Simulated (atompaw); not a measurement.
# An all-electron radial function and its pseudo partner (plutonium (Pu))

Columns: radius, all-electron u(r) and pseudo u(r) of the 7s shell (level -4.17 eV) of plutonium in the configuration [Xe] 4f14 5d10 5f5.5 6s2 6p6 6d0.5 7s2 7p0; PBEsol, scalar-relativistic, PAW (atompaw) scheme, atompaw 4.2.0.5.

```tsv
r (bohr)	all-electron	pseudo
0.115	0.0821	-0.0273
0.231	-0.1191	-0.0534
0.346	0.0050	-0.0764
0.462	0.1565	-0.0955
0.577	0.1510	-0.1092
0.692	0.0404	-0.1167
0.808	-0.0937	-0.1173
0.923	-0.1983	-0.1105
1.038	-0.2565	-0.0961
1.154	-0.2689	-0.0740
1.269	-0.2440	-0.0450
1.385	-0.1920	-0.0091
1.500	-0.1238	0.0322
1.615	-0.0467	0.0781
1.731	0.0338	0.1277
1.846	0.1121	0.1790
1.962	0.1868	0.2314
2.077	0.2548	0.2825
2.192	0.3157	0.3316
2.308	0.3697	0.3778
2.423	0.4159	0.4195
2.538	0.4549	0.4563
2.654	0.4876	0.4879
2.769	0.5138	0.5138
2.885	0.5346	0.5346
3.000	0.5501	0.5501
```

(1) How many radial nodes do the two functions have?

(2) Is the pseudo-wave norm-conserving?

## Answers

(1) The all-electron 7s function has n − l − 1 = 6 (the table is too coarse to show those close to the nucleus); the pseudo-wave has 1, since 1 lower shell of the same l stays in the valence.

(2) No, it belongs to a PAW set: the norm inside the radius is not constrained, and the difference is carried by the augmentation charge.

The atompaw run behind this took 15 s of wall time on one thread (processor not recorded).
